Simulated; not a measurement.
A structure relaxed at r2SCAN-D4/def2-SVP, charge 0, singlet:

Cartesian coordinates in Å:
```
F 0.689 -3.020 2.270
Si 0.417 -2.523 0.771
F 0.439 -3.811 -0.182
C 1.624 -1.271 0.244
C 2.063 -0.190 -0.149
Si 2.066 1.539 -0.707
F 2.921 2.479 0.268
F 2.671 1.688 -2.183
C 0.296 1.947 -0.658
C -0.915 1.799 -0.488
Si -2.483 0.984 -0.064
F -3.234 1.728 1.140
F -3.487 0.938 -1.312
C -1.920 -0.676 0.413
C -1.148 -1.610 0.636
```

Problem. Give its formula and point group.

Solution. Si₃C₆F₆, a cluster. Point group D3h (tolerance 0.1 Å).

Problem. Summarise the bond lengths by kind (pairs closer than 1.2 times the sum of covalent radii, bridged metal pairs left out).

Solution. 6 × F–Si 1.60 Å; 6 × C–Si 1.82 Å; 3 × C–C 1.23 Å.

The r2SCAN-D4/def2-SVP relaxation behind this (15 atoms in its input) needed 23 s of wall time on 4 threads of Arm Neoverse V1. The host was shared, so the time is rough. The program was a development build.
